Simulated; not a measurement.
C₆H₁₅F₃InP, SMILES `CC[P+](CC)(CC)[In-]([F])([F])[F]`, 26 atoms. The species carries charge 0 and has multiplicity 1. Correlated methods include outer-core shells of In, which these sets cover unevenly. In takes the def2 core potential. Hardware: A = 11 threads of an AMD EPYC 7R13 on a shared host; B = 11 threads of an AMD EPYC 7R13 on a shared host and a whole NVIDIA H100 80 GB. Correlated methods freeze the cores.

Q: How many basis functions does each run have, and how long does it take? RHF-CCSD(T)/def2-SVP energy [B]; RKS ωB97M-V/def2-SVP energy [A]; direct RPA on PBE orbitals/def2-TZVPP energy [B]; RKS SPW92 (LDA)/def2-TZVPP energy [B]; RKS PBE0-D4/def2-QZVPP energy [B]; RKS ωB97M-V/def2-QZVPP energy [B]; RHF-MP2/def2-QZVPP energy [B]; RKS B97M-V/def2-TZVPP energy [B]; RKS PBE0-D4/def2-TZVP relaxation (23 steps) [B]; RKS B3LYP-D4/def2-TZVPP energy and forces [B]; RKS PBE0-D4/def2-SVP energy [A]; RHF-CCSD(T)/def2-TZVPP energy [B]. (Best estimate.)

A: The calculation gave: Other jobs shared the machine, so times are rough.

| level | job | functions | wall time | peak host memory (GiB) |
| --- | --- | --- | --- | --- |
| RKS PBE0-D4/def2-SVP | energy [A] | 245 | 3.1 s | 1.7 |
| RKS SPW92 (LDA)/def2-TZVPP | energy [B] | 581 | 3.2 s | 1.2 |
| RKS B3LYP-D4/def2-TZVPP | energy and forces [B] | 581 | 3.8 s | 1.7 |
| RKS B97M-V/def2-TZVPP | energy [B] | 581 | 3.9 s | 1.3 |
| RKS PBE0-D4/def2-QZVPP | energy [B] | 1115 | 4.6 s | 1.8 |
| RHF-CCSD(T)/def2-SVP | energy [B] | 245 | 5.5 s | 1.7 |
| direct RPA on PBE orbitals/def2-TZVPP | energy [B] | 581 | 5.5 s | 3.6 |
| RKS ωB97M-V/def2-QZVPP | energy [B] | 1115 | 7 s | 1.9 |
| RKS ωB97M-V/def2-SVP | energy [A] | 245 | 8 s | 2 |
| RHF-MP2/def2-QZVPP | energy [B] | 1115 | 8 s | 1.9 |
| RKS PBE0-D4/def2-TZVP | relaxation (23 steps) [B] | 456 | 39 s | 1.2 |
| RHF-CCSD(T)/def2-TZVPP | energy [B] | 581 | 82 s | 1.7 |

B3LYP here is the variant with VWN-RPA as its local correlation; programs differ in this.
